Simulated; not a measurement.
Reactions of `[NH2][Ta](=[O])([OH])[F]`.

Gas-phase electronic energies from the program, PBE0-D4/def2-TZVP geometries. CBS: MP2 limit from def2 TZ/QZ plus the TZ coupled-cluster correction, frozen cores. This one scheme is used for every species. DFT in def2-TZVPP. Elements past krypton have def2 core potentials. For Ta outer-core shells are correlated without core-valence functions, which leaves a few kJ/mol of doubt a bond. One conformer a species, not always the lowest.

```csv
reaction,ωB97M-V (kJ/mol),CCSD(T)/CBS(def2) (kJ/mol)
`[NH2][Ta](=[O])([OH])[F]` + CH₄ → `[CH3][Ta]([NH2])(=[O])[F]` + H₂O,155,147
`[NH2][Ta](=[O])([OH])[F]` + H–F → `[O]=[Ta]([OH])([F])[F]` + NH₃,-80,-69
`[NH2][Ta](=[O])([OH])[F]` + H₂O → `[O]=[Ta]([OH])([OH])[F]` + NH₃,-48,-42
`[NH2][Ta](=[O])([OH])[F]` + NH₃ → `[NH2][Ta]([NH2])(=[O])[F]` + H₂O,52,46
`[NH2][Ta](=[O])([OH])[F]` + HCl → `[O]=[Ta]([OH])([F])[Cl]` + NH₃,-51,-50
`[NH2][Ta](=[O])([OH])[F]` + NH₃ → `[NH2][Ta]([NH2])(=[O])[OH]` + H–F,95,84
`[NH2][Ta](=[O])([OH])[F]` + H₂O → `[NH2][Ta](=[O])([OH])[OH]` + H–F,52,46
```

Largest T1 diagnostic: 0.020, for `[O]=[Ta]([OH])([F])[F]`.

Wall-clock times of runs on species here: PBE0-D4/def2-TZVP vibrational analysis (13 runs), 0.8 s to 3.8 min each. They ran on 2 to 4 threads of various AMD EPYC, Arm Neoverse and Intel Xeon processors (where recorded), plus one NVIDIA H100 GPU for one of the runs. Some shared hosts and GPUs; development build.
